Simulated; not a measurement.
Charge is removed step by step from the 2s1/2 level of neutral roentgenium, starting from [Rn] 5f14 6d10 7s1. Calculated with a radial shooting solver on a logarithmic mesh with Libxc functionals: Dirac Kohn-Sham, LDA (Slater exchange, Perdew-Wang correlation), spin-unpolarised, spherical densities, point nucleus.

removed (e)  E - E(0) (eV)  eigenvalue (eV)  E minus straight line (eV)
0                    0.000           -38036                       0.000
0.1                 3805.8           -38080                     -19.562
0.2                 7615.9           -38123                     -34.788
0.3                11430.4           -38167                     -45.672
0.4                15249.3           -38210                     -52.212
0.5                19072.4           -38254                     -54.403
0.6                  22900           -38297                     -52.241
0.7                  26732           -38341                     -45.724
0.8                  30568           -38384                     -34.847
0.9                  34409           -38428                     -19.607
1                    38254           -38472                       0.000

Removing the whole electron costs 38254 eV by Delta-SCF, against 38036 eV from minus the eigenvalue at the starting occupation. Slater's transition state (half an electron removed) gives 38254 eV. Integrating minus the eigenvalue over the occupation (Janak's theorem) gives 38254 eV. The mean slope of the eigenvalue, de/dn, is 435 eV per electron.

Timing: 11 timed runs behind this took 0.21 to 0.23 s of wall time each (median 0.21 s), on one thread (processor not recorded).
